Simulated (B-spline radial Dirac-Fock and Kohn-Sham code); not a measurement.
ΔSCF core binding energies without Breit or QED terms, calculated with a B-spline atomic structure program.

A sound run for atomic meitnerium, configuration [Rn] 5f14 6d7 7s2 (predicted ground configuration): The ground state converged in 10 iterations, with total energy -43925.67539 Ha, virial ratio 1.72252 and highest orbital energy -9.55 eV. ΔSCF binding energies: K (1s) 178677.9 eV, L3 (2p3/2) 25644.6 eV, M5 (3d5/2) 5744.8 eV.

A second run, with one unsound setting: The ground state converged in 11 iterations, with total energy -42802.16641 Ha, virial ratio 1.73833 and highest orbital energy -6.44 eV. ΔSCF binding energies: K (1s) 180062.4 eV, L3 (2p3/2) 26652.7 eV, M5 (3d5/2) 6594.3 eV.

```
iter   energy (Ha)        error
   1   -42739.46617680  1.78e+01
   2   -42792.54040982  2.42e+00
   3   -42801.39321086  6.02e-01
   4   -42802.06043991  1.58e-01
   5   -42802.15603705  8.22e-02
   6   -42802.16578408  7.62e-03
   7   -42802.16632749  2.61e-03
   8   -42802.16641023  1.91e-04
   9   -42802.16641134  4.21e-05
  11   -42802.16641139  4.82e-07
```

Task: Which fault fits the second run best?
A. damping too heavy
B. tolerance below the noise
C. unbound anion
D. mesh too coarse

Result: D. The input had h = 0.9: h is too large to resolve the orbitals.
